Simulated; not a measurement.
Values are calculated unless marked as measured or tabulated.
Species: Bi. Configuration: [Xe] 4f14 5d9.75 6s2 6p3 7s0.25 (fractional occupations, a model configuration). Code: a radial shooting solver on a logarithmic mesh with Libxc functionals. Model: scalar-relativistic Kohn-Sham, BLYP, spin-polarised, spherical densities, finite nucleus; open shells are filled with parallel spins first (spin-orbit coupling, left out, can overturn this in heavy ions); Fermi nuclear charge, rms radius 5.5211 fm.

Radial electron density D(r) = 4 pi r^2 rho(r):

r (bohr)  D(r) (e/bohr)   spin D(r)
0.001965          32.76  -0.0000426
0.00275           49.00  -0.0000286
0.003879          70.06   0.0000679
0.005428          92.28    0.000403
0.007595          110.2     0.00137
0.01063           116.4     0.00377
0.01487           109.5     0.00890
0.02081           103.1      0.0175
0.02912           119.1      0.0266
0.04075           151.0      0.0267
0.05703           152.6      0.0159
0.0798            125.6      0.0274
0.1117            137.9      0.0683
0.1575            139.6      0.0290
0.2204            89.20      0.0208
0.3084            96.38       0.154
0.4316            83.09      0.0224
0.604             38.09       0.169
0.8452            26.16       0.392
1.183             15.91       0.205
1.655             6.707       0.759
2.316             3.074        1.34
3.241             1.275       0.939
4.571            0.3375       0.309
6.397           0.07635      0.0755
8.951           0.02487      0.0249
12.53          0.006128     0.00613
17.53         0.0006048    0.000605

D(r) has 4 maxima, at r = 0.0104, 0.0490, 0.135, 0.345 bohr, and minima at 0.0203, 0.0871, 0.247 bohr, inside which lie 1.88, 11.01, 30.12 electrons.

The run behind this took 0.42 s of wall time on one thread (processor not recorded).
